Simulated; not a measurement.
Consider the redistribution: `F[Si](Cl)(Cl)S[SiH2]Cl` + `N=C(O)[SiH3]` → `O[SiH2]S[Si](F)(Cl)Cl` + `N=C([SiH3])Cl`.

Program: an electronic-structure code. Geometries: PBE0-D4/def2-TZVP. ΔE: electronic, gas phase. CCSD(T)/CBS adds triple-zeta CCSD(T) − MP2 to the extrapolated MP2 energy (def2 sets, frozen cores). Functionals use def2-TZVPP. Each species was taken in one conformer, which may not be the lowest.

| level | ΔE (kcal/mol) |
| --- | --- |
| PBE-D4 | 4.2 |
| PBE0-D4 | 5.2 |

(1) What does CCSD(T)/CBS give? (Estimate.)

Largest T1 diagnostic among the species: 0.014.

Answers

(1) The calculation gave: +2.7 kcal/mol. The listed levels differ from it by 1.5, 2.5 kcal/mol.

In def2-TZVPP, CCSD(T) changes the Hartree–Fock value by −2.1 kcal/mol (the triples alone add −0.4 kcal/mol) and MP2 changes it by −2.2 kcal/mol. From PBE to PBE0 (25 % exact exchange), in def2-TZVPP and without D4, ΔE moves by +1.0 kcal/mol.

CCSD(T)/CBS has its own doubt, a few kJ/mol and more with outer-core shells, so smaller differences from it don't rank the levels.

Wall times of runs on species here: PBE0-D4/def2-TZVP vibrational analysis (2 runs), 68 s to 4.1 min each. They ran on 2 threads of Intel Xeon 6975P-C or Intel Xeon at 2.5 GHz. Shared hosts; development build.
